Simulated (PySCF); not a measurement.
Lowest empty level (eV) of eight silicon and germanium compounds: PBE beside r2SCAN, computed with PySCF for isolated molecules in the bases named; differences from unrounded values. The eight are the first of their class met in an unordered collection, after screening for sound electronic states; none was chosen by its value. Each molecule has one DFT geometry for both levels.

```
molecule                                                 basis  r2SCAN    PBE  difference
---------------------------------------------------  ---------  ------  -----  ----------
C4H10Si2, SMILES C(=C\[SiH3])/[SiH2]C=C              def2-TZVP   -1.89  -2.04       -0.16
C₃H₆OSi, SMILES [SiH3][C@@H]1C=CO1                   def2-TZVP   -0.48  -0.70       -0.23
CH6O3Si2, SMILES O=C([SiH2]O)[SiH2]O                 def2-TZVP   -3.34  -3.48       -0.14
C₂H₅FO₂Si, SMILES C(=O)O[Si@H](C)F                   def2-TZVP   -1.34  -1.60       -0.26
AsF3GeH2, SMILES [F][Ge]([F])([F])[AsH2]             def2-TZVP   -2.26  -2.49       -0.22
CH5ClFNSi, SMILES NC[Si@H](F)Cl                      def2-TZVP   -0.14  -0.59       -0.44
Si(H)(Cl)(Et)(NH2) (C₂H₈ClNSi), SMILES N[SiH](CC)Cl  def2-TZVP    0.47  -0.16       -0.62
CH12N2Si3, SMILES N[SiH](N)C[SiH2][SiH3]             def2-TZVP   -0.27  -0.56       -0.29
```

PBE lies below r2SCAN in 8 and above it in 0 of the eight; the mean signed difference is -0.29 and the largest -0.62 eV.
